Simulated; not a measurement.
Gas-phase electronic energies from the program, PBE0-D4/def2-TZVP geometries. CCSD(T)/CBS adds triple-zeta CCSD(T) − MP2 to the extrapolated MP2 energy (def2 sets, frozen cores). Elements past krypton have def2 core potentials. For Sn outer-core shells are correlated without core-valence functions, which leaves a few kJ/mol of doubt a bond.

Consider the isomerisation: `C1[CH2][SnH2][SiH2]1` → `[SnH3][CH]1C[SiH2]1`.

`C1[CH2][SnH2][SiH2]1`:

Cartesian coordinates in Å:
```
C 0.124 0.475 -1.130
C 0.728 -0.835 -0.578
Sn -0.440 -1.000 1.268
Si -0.432 1.413 0.431
H -0.782 0.253 -1.706
H 0.797 1.020 -1.799
H 0.676 -1.675 -1.272
H 1.772 -0.698 -0.289
H -1.869 -1.922 1.084
H 0.370 -1.542 2.672
H 0.675 2.212 1.031
H -1.620 2.299 0.289
```

`[SnH3][CH]1C[SiH2]1`:

Cartesian coordinates in Å:
```
Sn -0.374 -0.234 -1.845
C -0.504 0.380 0.183
C -0.223 -0.648 1.307
Si 0.998 0.731 1.198
H -0.254 1.126 -2.870
H -1.743 -1.161 -2.289
H 1.026 -1.205 -2.005
H -1.359 1.026 0.366
H -0.932 -0.663 2.129
H 0.076 -1.647 1.003
H 2.335 0.482 0.620
H 0.954 1.813 2.203
```

```csv
species,MP2/CBS(def2) energy (Eh)
`C1[CH2][SnH2][SiH2]1`,-583.92018
`[SnH3][CH]1C[SiH2]1`,-583.88420
```

(1) Work out ΔE.

Largest T1 diagnostic among the species: 0.013.

Answers

(1) ΔE = (-583.88420) − (-583.92018) = 0.03598 Eh = +94.5 kJ/mol. CCSD(T)/CBS gives +95.1 kJ/mol.

In def2-TZVPP, CCSD(T) changes the Hartree–Fock value by +4.0 kJ/mol (the triples alone add +0.2 kJ/mol) and MP2 changes it by +3.4 kJ/mol.

Wall-clock times of runs on species here (12 atoms): PBE0-D4/def2-TZVPP single point (2 runs), 3.4 to 3.5 s each; PBE0-D4/def2-TZVP relaxation (2 runs), 25 to 28 s each; CCSD(T)/def2-TZVPP single point (2 runs), 3.7 to 4.1 min each. They ran on 4 threads of Arm Neoverse V1. The hosts were shared, and the program was a development build.
